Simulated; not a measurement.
GaH2(iPr) (C3H9Ga). The state is a singlet with charge 0. Geometry PBE0-D4/def2-SVP.

```xyz
13

Ga    0.8611   -1.6654   -0.1320
H     1.9711   -2.4284    0.6885
H     0.3190   -2.3047   -1.4728
C     0.1304    0.0987    0.4275
C    -1.3964    0.0834    0.4510
C     0.6585    1.1881   -0.5073
H     0.5004    0.3048    1.4471
H    -1.8018   -0.6494    1.1679
H    -1.8168   -0.1589   -0.5398
H    -1.8003    1.0715    0.7379
H     0.2636    2.1805   -0.2224
H     1.7585    1.2655   -0.4923
H     0.3525    1.0146   -1.5532
```

Question: Estimate the orbital energies around the gap (eV) with PBE-D4/def2-TZVP, PBE0-D4/def2-SVP, PBE0-D4/def2-TZVPD, r2SCAN0-D4/def2-TZVP, CAM-B3LYP-D4/def2-TZVP.

Answer: 
| orbital | PBE-D4/def2-TZVP | PBE0-D4/def2-SVP | PBE0-D4/def2-TZVPD | r2SCAN0-D4/def2-TZVP | CAM-B3LYP-D4/def2-TZVP |
| --- | --- | --- | --- | --- | --- |
| HOMO−13 | -19.52 | -22.88 | -22.80 | -23.28 | -24.33 |
| HOMO−12 | -19.35 | -22.82 | -22.71 | -23.17 | -24.24 |
| HOMO−11 | -18.97 | -21.51 | -21.69 | -22.31 | -23.31 |
| HOMO−10 | -16.81 | -18.93 | -19.15 | -19.73 | -20.77 |
| HOMO−9 | -13.99 | -15.85 | -16.03 | -16.48 | -17.63 |
| HOMO−8 | -11.31 | -12.89 | -12.93 | -13.21 | -14.56 |
| HOMO−7 | -10.86 | -12.44 | -12.47 | -12.75 | -14.02 |
| HOMO−6 | -9.80 | -11.30 | -11.32 | -11.56 | -12.79 |
| HOMO−5 | -9.74 | -11.16 | -11.20 | -11.45 | -12.77 |
| HOMO−4 | -9.24 | -10.69 | -10.74 | -10.98 | -12.22 |
| HOMO−3 | -8.25 | -9.63 | -9.64 | -9.83 | -11.07 |
| HOMO−2 | -8.10 | -9.46 | -9.49 | -9.69 | -10.94 |
| HOMO−1 | -6.96 | -8.18 | -8.21 | -8.43 | -9.63 |
| HOMO | -6.01 | -7.15 | -7.16 | -7.30 | -8.49 |
| LUMO | -2.23 | -1.38 | -1.44 | -1.25 | -0.55 |
| LUMO+1 | 0.13 | 1.28 | 0.28 | 1.28 | 1.77 |
| LUMO+2 | 0.63 | 2.05 | 0.76 | 1.85 | 2.37 |
| LUMO+3 | 1.22 | 2.39 | 1.09 | 2.40 | 2.67 |
| LUMO+4 | 1.47 | 2.68 | 1.16 | 2.72 | 2.99 |
| LUMO+5 | 1.74 | 3.38 | 1.27 | 3.14 | 3.34 |

Wall time of the runs with 13 atoms in the input: PBE0-D4/def2-SVP single point, 2 s; PBE-D4/def2-TZVP single point, 2.3 s; CAM-B3LYP-D4/def2-TZVP single point, 4.1 s; r2SCAN0-D4/def2-TZVP single point, 5.5 s; PBE0-D4/def2-TZVPD single point, 6 s. They ran on 4 threads of Arm Neoverse V1. Launch command: `dft run in.yaml --threads 4 --pin off --events-out ev --progress --plain --max-ram 3916MiB`. This isn't a like-for-like benchmark. The hosts were shared, so the times are rough. The program was a development build.
